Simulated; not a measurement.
Results of a calculation; reference values are marked as such.
All-electron atom: Pb3+ in [Xe] 4f14 5d10 6s1. Code: a radial shooting solver on a logarithmic mesh with Libxc functionals. Model: Dirac Kohn-Sham, Wu-Cohen GGA, spin-unpolarised, spherical densities, finite nucleus; Fermi nuclear charge, rms radius 5.5012 fm.

X-ray form factor f0, the Fourier transform of the density (f0(0) = 79):

sin(theta)/lambda (1/angstrom),f0 (electrons)
0.05,78.284
0.1,76.257
0.15,73.235
0.2,69.613
0.25,65.747
0.3,61.903
0.4,54.846
0.5,48.917
0.6,44.011
0.8,36.295
1,30.246
1.25,24.312
1.5,20.059
2,15.330

Time and hardware: the calculation behind this took 0.24 s on one thread (processor not recorded).
